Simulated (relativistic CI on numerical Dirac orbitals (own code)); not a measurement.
# Forbidden transitions in Md LXX

Calculated at this level of theory: Dirac-Coulomb-Breit CI, orbitals from a KLI potential per configuration, a model potential for QED, unscaled Slater integrals (own radial code, finite nucleus).

Configurations in the expansion (outside the closed core [Ar] 3d10): 4s²4p², 4s²4p4d, 4s4p³, 4s²4d², 4p⁴, 4s²4p4f, 4s4p²4d, 4s²4f², 4s4p²4f, 4p²4d², 4s²4d4f, 4s4p4d², 4p³4d, 4p²4f², 4s4p4d4f, 4p³4f. Levels of other configurations are missing.

| λ vac (nm) | Lower | Upper | Type | A (s⁻¹) | log gf |
| --- | --- | --- | --- | --- | --- |
| 2.2855 | 4s²4p² ³P1 [2] | 4s²4p² ¹S0 [13] | M1 | 1.30e+09 | -3.99 |
| 2.3130 | 4s²4p² ¹D2 [3] | 4s²4p² ¹S0 [13] | E2 | 3.40e+08 | -4.56 |
| 2.3485 | 4s²4p² ³P1 [2] | 4s²4p² ³P2 [12] | E2 | 9.18e+07 | -4.42 |
| 2.3485 | 4s²4p² ³P1 [2] | 4s²4p² ³P2 [12] | M1 | 6.09e+08 | -3.60 |
| 2.3719 | 4s²4p² ³P0 [1] | 4s²4p² ¹D2 [3] | E2 | 1.19e+08 | -4.30 |
| 2.3776 | 4s²4p² ¹D2 [3] | 4s²4p² ³P2 [12] | E2 | 2.10e+08 | -4.05 |
| 2.3776 | 4s²4p² ¹D2 [3] | 4s²4p² ³P2 [12] | M1 | 6.04e+08 | -3.59 |
| 2.4016 | 4s²4p² ³P0 [1] | 4s²4p² ³P1 [2] | M1 | 7.86e+08 | -3.69 |
| 2.4337 | 4s²4p4d ³P°2 [8] | 4s²4p4d ³F°4 [34] | E2 | 8.51e+07 | -4.17 |
| 2.4425 | 4s²4p4d ³F°3 [9] | 4s²4p4d ³F°4 [34] | M1 | 6.03e+08 | -3.31 |

Terms are leading LS components. Brackets give the number of a level in order of energy, since labels repeat. The list gives strong lines, with weight on those to low levels, among the lowest 200 of 878 levels, so that lines to higher ones, which can be the strongest, are missing. Levels whose partners in the same complex of configurations lie outside the list can be far off, and so can their lines. Rates are taken at the computed energies, electric ones in the length gauge.

At this charge energies of transitions that change n are usually good to better than 1 %, and those within a shell (Δn = 0) to a few per cent.

LS names give the leading component of a level, which can be under half, so a name can repeat, a term be missing and a line seem to break the LS rules.

Time and hardware: the calculation behind this took 1 s of wall time on one thread (processor not recorded).
